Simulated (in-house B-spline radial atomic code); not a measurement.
Ionisation energies along the 86-electron series, configuration [Xe] 4f14 5d10 6s2 6p6, as differences of self-consistent energies. Dirac energy differences include first-order Breit, QED and recoil terms. NIST's values go from ground level to ground level; the uncertainty of those that are theory runs from under 0.1 % in few-electron ions to several per cent in heavy many-electron ones. Computed with a B-spline radial code for spherical atoms: Dirac-Hartree-Fock, average of the configuration, finite nuclei.

```json
{"ion": "Rn", "configuration after": "[Xe] 4f14 5d10 6s2 6p5", "ionisation energy (eV)": "11.14", "IE/(q+1)² (eV)": "11.139", "Breit and QED recoil part (eV)": "-0.010316", "tabulated value (eV)": "10.7485", "computed minus tabulated (eV)": "0.39"}
{"ion": "Fr+", "configuration after": "[Xe] 4f14 5d10 6s2 6p5", "ionisation energy (eV)": "21.50", "IE/(q+1)² (eV)": "5.3744", "Breit and QED recoil part (eV)": "-0.020013", "tabulated value (eV)": "22.4", "computed minus tabulated (eV)": "-0.90"}
{"ion": "Ra2+", "configuration after": "[Xe] 4f14 5d10 6s2 6p5", "ionisation energy (eV)": "?", "IE/(q+1)² (eV)": "?", "Breit and QED recoil part (eV)": "?", "tabulated value (eV)": "?", "computed minus tabulated (eV)": "?"}
{"ion": "Ac3+", "configuration after": "[Xe] 4f14 5d10 6s2 6p5", "ionisation energy (eV)": "46.35", "IE/(q+1)² (eV)": "2.8969", "Breit and QED recoil part (eV)": "-0.0446", "tabulated value (eV)": "44.8", "computed minus tabulated (eV)": "1.55"}
{"ion": "Th4+", "configuration after": "[Xe] 4f14 5d10 6s2 6p5", "ionisation energy (eV)": "60.60", "IE/(q+1)² (eV)": "2.4241", "Breit and QED recoil part (eV)": "-0.059229", "tabulated value (eV)": "58", "computed minus tabulated (eV)": "2.60"}
{"ion": "Pa5+", "configuration after": "[Xe] 4f14 5d10 6s2 6p5", "ionisation energy (eV)": "?", "IE/(q+1)² (eV)": "?", "Breit and QED recoil part (eV)": "?", "tabulated value (eV)": "?", "computed minus tabulated (eV)": "?"}
{"ion": "U6+", "configuration after": "[Xe] 4f14 5d10 6s2 6p5", "ionisation energy (eV)": "92.43", "IE/(q+1)² (eV)": "1.8864", "Breit and QED recoil part (eV)": "-0.09302", "tabulated value (eV)": "89", "computed minus tabulated (eV)": "3.43"}
```

Problem. Fill in the row of Ra2+.

Solution. ionisation energy (eV): 33.29; IE/(q+1)² (eV): 3.6984; Breit and QED recoil part (eV): -0.031516; tabulated value (eV): 31; computed minus tabulated (eV): 2.29.

Problem. Fill in the row of Pa5+.

Solution. ionisation energy (eV): 75.98; IE/(q+1)² (eV): 2.1105; Breit and QED recoil part (eV): -0.075353; tabulated value (eV): 72; computed minus tabulated (eV): 3.98.

Where a p, d or f electron is removed, the computed value is a mean over both j, so part of the spin-orbit splitting enters the gap to the tabulated one, beside averaging over terms, missing correlation and the tabulated value's own uncertainty.

Run times: 14 timed runs behind this needed 1.3 to 2.1 s of wall time each (median 1.7 s), on one thread (processor not recorded).
